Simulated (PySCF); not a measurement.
**Fine-structure interval along the 5-electron series**

Calculated with PySCF 2.14 and a two-component X2C-1e Hamiltonian (Gaussian nucleus, no Breit or QED terms), each ion in its own even-tempered basis scaled to its charge; GMP2 freezes nothing and drops the highest virtual spinors. Values in cm⁻¹.

```tsv
ion	configuration	GHF (screened spin-orbit)	GMP2 (screened spin-orbit)	GHF (bare spin-orbit)
Sg¹⁰¹⁺	[He] 2s2 2p1	68331000	68299000	70130000
Hs¹⁰³⁺	[He] 2s2 2p1	75606000	75573000	77601000
```

**Question.** Fill in the row of Bh¹⁰²⁺.

**Answer.** configuration: [He] 2s2 2p1; GHF (screened spin-orbit): 71881000; GMP2 (screened spin-orbit): 71849000; GHF (bare spin-orbit): 73775000.
